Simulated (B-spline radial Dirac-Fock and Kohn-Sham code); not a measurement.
**Rn²⁺: non-radiative channels of the N1 vacancy**

System: the Rn²⁺ ion, [Xe] 4f14 5d10 6s2 6p4, inside a Watson sphere of charge -2 and radius 2.4 Å (a model of the Madelung potential; inside it an electron's potential energy is raised by 12.0 eV).

Model: one-electron (LDA, Dirac) transition rates at Dirac-Fock energies. Program: a radial atomic solver. Kinetic energies are configuration averages from the vacuum level; the two-hole energies are estimated from single-hole states.

| transition | kinetic energy (eV) | width (meV) | share (%) |
| --- | --- | --- | --- |
| N1-N3N7 | 27.76 | 444 | 3.3 |
| N1-N3O1 | 45.37 | 843 | 6.2 |
| N1-N2O4 | 59.75 | 1150 | 8.5 |
| N1-N2O5 | 64.37 | 1830 | 13.5 |
| N1-N3O2 | 100.1 | 1000 | 7.4 |
| N1-N3O3 | – | 1010 | 7.4 |
| N1-N3O4 | 216.9 | 859 | 6.3 |
| N1-N3O5 | 221.9 | 1070 | 7.9 |
| N1-N5O1 | 307.1 | 435 | 3.2 |
| N1-N7O1 | 619.7 | 466 | 3.4 |

A dash stands for an energy that rests on an unreliable hole state.

Coster-Kronig rates are the weakest part of this model and often come out 1.5 to 2.5 times too large. The listed channels hold 67 % of the non-radiative rate. Summed by principal shells, of 13.6 eV in all: NNO 77.9 %, NNN 12.8 %, NNP 7.0 %, NOO 2.0 %, NOP 0.3 %.

Values without a named source are computed, but for edge energies of neutral atoms, which are taken from tables.
